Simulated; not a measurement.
C6H5O, charge -1, singlet, at a GFN2-xTB geometry (a state made from the parent by changing its charge) (a gas-phase anion, which may not be bound at this level); HF/6-31G.

Input for the program:
Input:
```yaml
crystal:
  periodic: [false, false, false]
  atoms:
    - {symbol: O, position_ang: [2.18772998, 0.77056568, 0.14399269]}
    - {symbol: C, position_ang: [1.00035485, 0.35234655, 0.06584167]}
    - {symbol: C, position_ang: [-0.04515596, 1.09306027, -0.57422134]}
    - {symbol: C, position_ang: [-1.33445772, 0.62980775, -0.65437662]}
    - {symbol: C, position_ang: [-1.69626729, -0.59746192, -0.11164545]}
    - {symbol: C, position_ang: [-0.71393632, -1.35129632, 0.51955478]}
    - {symbol: C, position_ang: [0.58051804, -0.90449420, 0.60945797]}
    - {symbol: H, position_ang: [0.21270579, 2.05532444, -1.00614464]}
    - {symbol: H, position_ang: [-2.09237270, 1.23364712, -1.15282369]}
    - {symbol: H, position_ang: [-2.71799632, -0.95733692, -0.17889393]}
    - {symbol: H, position_ang: [-0.98055295, -2.31599781, 0.95056891]}
    - {symbol: H, position_ang: [1.33004280, -1.51193511, 1.10768575]}
basis:
  gaussian:
    orbitals: 6-31G
    point_charges:
      - {charge: -1.0, position_ang: [3.2870, 2.6091, 3.4065]}
hamiltonian:
  xc: hf
total_charge: -1
```

Q: Predict the main parts of the log of this run.

A: 
```
Functional definition: HF
997 factors; integrals over basis functions are off by at most 2.2e-4 eV
mean field evaluation 1: about -8288.9397 eV, gradient 3.5e1 eV
mean field evaluation 2: about -8288.9529 eV, gradient 3.5e1 eV
mean field evaluation 4: about -8292.3170 eV, gradient 4.9e0 eV
mean field evaluation 8: about -8292.3972 eV, gradient 2.1e-1 eV
mean field -8292.39768987 eV, -304.7399943136 hartree, gradient 2.7e-5 eV, S^2 0.000000; 0 other end points of the search recorded, 0 dependent functions left out
reference -8292.39768987 eV, -304.7399943136 hartree; 25, 25 occupied and 48, 48 virtual orbitals, 997 factors
Total energy: -8292.39768987 eV, -304.7399943136 hartree
```
